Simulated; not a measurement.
`C[CH](O)[GaH2]` + `B1CN1` → `[GaH2][N]1BC1` + `CCO` at 500 K and 1 bar (ligand exchange at a Ga–C bond).

Isolated molecules relaxed with PBE0-D4/def2-TZVP; ΔE leaves out vibrations. CCSD(T)/CBS adds triple-zeta CCSD(T) − MP2 to the extrapolated MP2 energy (def2 sets, frozen cores). This one scheme is used for every species. For Ga outer-core shells are correlated without core-valence functions, which leaves a few kJ/mol of doubt a bond. Scalar relativity is left out up to krypton. Each species was taken in one conformer, which may not be the lowest. Close contacts that the SMILES don't draw, and that count in the energies: Ga···O 2.32 Å in `C[CH](O)[GaH2]`.

```tsv
species	CCSD(T)/CBS energy (Eh)	H − E (kJ/mol)	S (J/(mol·K))
`C[CH](O)[GaH2]`	-2079.39695	261.6	396.2
`B1CN1`	-119.91915	167.6	290.3
`[GaH2][N]1BC1`	-2044.47092	191.0	375.6
`CCO`	-154.88256	240.4	310.3
```

H − E and S are ideal-gas, rigid-rotor, harmonic terms from PBE0-D4/def2-TZVP, for one conformer and one mirror image of each species. 1 Eh = 2625.50 kJ/mol, R = 8.31446 J/(mol·K).

**Question.** By hand: ΔE, ΔH, ΔS and ΔG.

**Answer.** ΔE = (-2044.47092) + (-154.88256) − (-2079.39695) − (-119.91915) = -0.03738 Eh = -98.1 kJ/mol. Δ(H − E) = 191.0 + 240.4 − 261.6 − 167.6 = 2.2, so ΔH = -95.9 kJ/mol. ΔS = 375.6 + 310.3 − 396.2 − 290.3 = -0.6 J/(mol·K). ΔG = -95.9 − 500 × (-0.6)/1000 = -95.6 kJ/mol.

**Question.** By hand: the equilibrium constant, and the temperature at which ΔG would vanish if ΔH and ΔS stayed fixed.

**Answer.** log₁₀ K = −ΔG/(RT ln 10) = 10.0. ΔG = 0 at ΔH/ΔS = 159833 K, far beyond where these terms or the molecules hold.

The number of gas molecules stays the same, so ΔS is small and ΔH decides. A doubt of 5 kJ/mol in ΔE shifts log₁₀ K by 0.5 here. Other conformers and mirror images would add mixing entropy, several J/(mol·K) or more a flexible species. These are equilibria of isolated gas molecules and say nothing of rates. Largest T1 diagnostic: 0.014 (customary marks: 0.02 for closed shells, 0.045 for open ones).

Wall-clock times of runs on species here (7 to 11 atoms): PBE0-D4/def2-TZVP relaxation (4 runs), 7 to 68 s each on 2 threads, plus one NVIDIA H100 GPU for one of the runs; PBE0-D4/def2-TZVP vibrational analysis (4 runs), 29 s to 3.1 min each on 2 threads, plus one NVIDIA H100 GPU for one of the runs. They ran on various AMD EPYC, Arm Neoverse and Intel Xeon processors (where recorded). Some hosts and some GPUs were shared, and the program was a development build.
